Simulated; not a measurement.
Geometry (Å), basis def2-TZVPD:
```xyz
2

Ca     0.00000     0.00000    -1.07100
Cl     0.00000     0.00000     1.26000
```

Output of a run of the program:

```
Functional definition: PBE0
integrals: 0.02 GiB planned
707 factors; their error is unknown
mean field: 0.31 GiB planned
mean field evaluation 1: about -30940.7791 eV, gradient 2.2e1 eV
mean field evaluation 2: about -30941.8119 eV, gradient 1.8e1 eV
mean field evaluation 4: about -30942.9912 eV, gradient 4.5e-1 eV
mean field evaluation 8: about -30943.0666 eV, gradient 9.1e-2 eV
mean field evaluation 16: about -30943.0667 eV, gradient 1.7e-4 eV
mean field evaluation 32: about -30942.3630 eV, gradient 4.1e0 eV
mean field -30943.06673252 eV, -1137.1367284563 hartree, gradient 2.5e-5 eV, S^2 2.004220; 5 other end points of the search recorded, 0 dependent functions left out
reference -30943.06677855 eV, -1137.1367301477 hartree; 19, 17 occupied and 63, 65 virtual orbitals, 707 factors
Total energy: -30943.06677855 eV, -1137.1367301477 hartree
```

Question: Write an input that produces this run.

Answer: This is not unique; one that fits is 
Input:
```yaml
crystal:
  periodic: [false, false, false]
  atoms:
    - {symbol: Ca, position_ang: [-0.00000000, -0.00000000, -1.07099997]}
    - {symbol: Cl, position_ang: [0.00000000, 0.00000000, 1.25999996]}
basis:
  gaussian:
    orbitals: def2-TZVPD
hamiltonian:
  xc: {name: PBE0}
total_charge: 1
magnetization: {spin_polarized: true, initial_magnetization: 2}
```

This state (charge 1, triplet) is run at the relaxed geometry of the species with charge 1 and multiplicity 1, and is a spin state other than that species' own.
